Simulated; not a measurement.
Species: Md XLIX. Configuration: [Kr] 4d10 4f7. All-electron calculation, non-relativistic Kohn-Sham, LDA (Slater exchange, Perdew-Wang correlation), spin-unpolarised, spherical densities, point nucleus; relativity is left out, which matters for an element this heavy. Program: a radial shooting solver on a logarithmic mesh with Libxc functionals.

Unscreened Slater integrals over Kohn-Sham orbitals (eV).

F0(4f,4f): 91.928
F2(4f,4f): 49.366
F4(4f,4f): 32.392
F6(4f,4f): 23.759
F0(4f,4d): 86.271
F2(4f,4d): 42.818
F4(4f,4d): 27.699
G1(4f,4d): 42.444
G3(4f,4d): 29.690
G5(4f,4d): 21.937
F0(4f,4p): 84.262
F2(4f,4p): 41.628
G2(4f,4p): 30.525
G4(4f,4p): 22.907
F0(4f,4s): 83.609
G3(4f,4s): 25.250
F0(4d,4d): 83.031
F2(4d,4d): 42.490
F4(4d,4d): 28.936
F0(4d,4p): 81.272
F2(4d,4p): 41.666
G1(4d,4p): 50.412
G3(4d,4p): 32.643
F0(4d,4s): 80.659
G2(4d,4s): 38.247
F0(4p,4p): 79.911
F2(4p,4p): 41.830
F0(4p,4s): 79.348
G1(4p,4s): 53.432
F0(4s,4s): 78.854

Derived for the open shells (J is the average intra-shell exchange parameter used in DFT+U). 4f: F4/F2 = 0.656, F6/F2 = 0.481, J = (286 F2 + 195 F4 + 250 F6)/6435 = 4.099 eV.

Timing: the run behind this took 0.08 s of wall time on one thread (processor not recorded).
